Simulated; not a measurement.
Reactions of C3H9Sb (`C[CH](C)[SbH2]`).

Calculated with an electronic-structure code (gas phase, PBE0-D4/def2-TZVP geometries, no zero-point term in ΔE). CCSD(T)/CBS adds triple-zeta CCSD(T) − MP2 to the extrapolated MP2 energy (def2 sets, frozen cores). This one scheme is used for every species. Functionals use def2-TZVPP. def2 core potentials past Kr. For Sb, Se, Te outer-core shells are correlated without core-valence functions, which leaves a few kJ/mol of doubt a bond. Scalar relativity is left out up to krypton. One conformer a species, not always the lowest.

```
                                                          reaction  ωB97X-V (kcal/mol)
                  `C[CH](C)[SbH2]` + SiH₄ → `[SiH3][SbH2]` + `CCC`               -15.5
              `C[CH](C)[SbH2]` + `COBO` → `COB(O)C(C)C` + `[SbH3]`                -6.1
                   `C[CH](C)[SbH2]` + CH₃SH → `C[S][SbH2]` + `CCC`               -17.1
 `C[CH](C)[SbH2]` + `CC(=O)[SeH]` → `C[Se]C(C)=O` + `C[CH2][SbH2]`                 0.1
                   `C[CH](C)[SbH2]` + H₂Te → `[SbH2][TeH]` + `CCC`               -25.9
         `C[CH](C)[SbH2]` + `N[SiH3]` → `[SiH3][NH][SbH2]` + `CCC`                -5.5
          `C[CH](C)[SbH2]` + `[SiH3]Cl` → `Cl[SiH2][SbH2]` + `CCC`               -15.2
`C[CH](C)[SbH2]` + `BC(O)[SiH3]` → `BC([SiH3])OC` + `C[CH2][SbH2]`                 8.8
     `C[CH](C)[SbH2]` + `[OH][AlH2]` → `CC(C)[O][AlH2]` + `[SbH3]`                 7.8
        `C[CH](C)[SbH2]` + `NC(N)=S` → `CNC(N)=S` + `C[CH2][SbH2]`                 4.5
```

Give the CCSD(T)/CBS values in the same order. (Best estimate.)

Computed: -14.2, -3.4, -16.3, 0.4, -25.7, -3.9, -14.1, 10.5, 12.2, 5.8 kcal/mol.

Largest T1 diagnostic: 0.016, for `NC(N)=S`.

Wall-clock times of runs on species here (3 to 18 atoms): PBE0-D4/def2-TZVPP single point (24 runs), 0.25 to 6 s each on 2 to 4 threads, plus one NVIDIA H100 GPU for one of the runs; PBE0-D4/def2-TZVP vibrational analysis (20 runs), 1.5 s to 4.1 min each on 2 to 4 threads. They ran on various Arm Neoverse and Intel Xeon processors (where recorded). Some hosts and some GPUs were shared, and the program was a development build.
